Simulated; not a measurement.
`BB(C)F` + `N[AsH2]` → `B[AsH]N` + `CBF`  (cleavage of the B–B bond)

Computed with an electronic-structure code on PBE0-D4/def2-TZVP structures; ΔE is electronic, products minus reactants. CCSD(T)/CBS is the MP2 limit (def2-TZVPP, def2-QZVPP) plus CCSD(T) − MP2 in def2-TZVPP, frozen cores. This one scheme is used for every species. DFT in def2-TZVPP. HSE06 is defined as in plane-wave codes. For As outer-core shells are correlated without core-valence functions, which leaves a few kJ/mol of doubt a bond. Scalar relativity is left out up to krypton. One conformer a species, not always the lowest.

| level | ΔE (kJ/mol) | difference from CCSD(T)/CBS |
| --- | --- | --- |
| LDA (SPW92) | -49.9 | -2.0 |
| BLYP-D4 | -42.2 | 5.7 |
| B97M-V | -38.0 | 9.9 |
| PBE0-D4 | -44.2 | 3.7 |
| r2SCANh-D4 | -46.2 | 1.7 |
| HSE06-D4 | -44.6 | 3.3 |
| BHLYP-D4 | -39.9 | 8.0 |
| CAM-B3LYP-D4 | -38.6 | 9.3 |
| PBE | -45.6 | 2.3 |
| r2SCANh | -46.0 | 1.9 |
| BHLYP | -38.3 | 9.6 |
| RPA@PBE/def2-TZVPP | -45.8 | 2.1 |
| MP2/def2-SVP | -46.5 | 1.4 |
| HF/def2-QZVPP | -33.3 | 14.6 |
| SCS-MP2/def2-QZVPP | -46.7 | 1.2 |
| MP2/CBS(def2) | -53.4 | -5.5 |
| CCSD(T)/CBS | -47.9 | 0 |

Largest T1 diagnostic among the species: 0.014.

In def2-TZVPP, CCSD(T) changes the Hartree–Fock value by −13.0 kJ/mol (the triples alone add −3.2 kJ/mol) and MP2 changes it by −18.5 kJ/mol. Leaving LDA and LC-ωPBE aside and taking each functional with its dispersion term where it has one, the values, not all of them listed here, spread over 9.3 kJ/mol, from PBE-QIDH to B97M-V. LDA lies −4.3 kJ/mol from PBE without D4. At CCSD(T), def2-SVP lies +6.2 kJ/mol from the extrapolated value and def2-TZVPP +1.1 kJ/mol.

CCSD(T)/CBS has its own doubt, a few kJ/mol and more with outer-core shells, so smaller differences from it don't rank the levels.

Wall-clock times of runs on species here (6 to 9 atoms): BLYP-D4/def2-TZVPP single point (4 runs), 1.1 to 1.6 s each; LC-wPBE/def2-TZVPP single point (4 runs), 1.8 to 2.1 s each; CAM-B3LYP-D4/def2-TZVPP single point (4 runs), 1.5 to 2.7 s each; B97M-V/def2-TZVPP single point (4 runs), 4.3 to 8 s each; MP2/def2-QZVPP single point (3 runs), 11 to 14 s each; PBE0-D4/def2-TZVP vibrational analysis (4 runs), 45 to 77 s each. They ran on 2 threads of various AMD EPYC, Arm Neoverse and Intel Xeon processors. The hosts were shared with other jobs. The program was a development build.
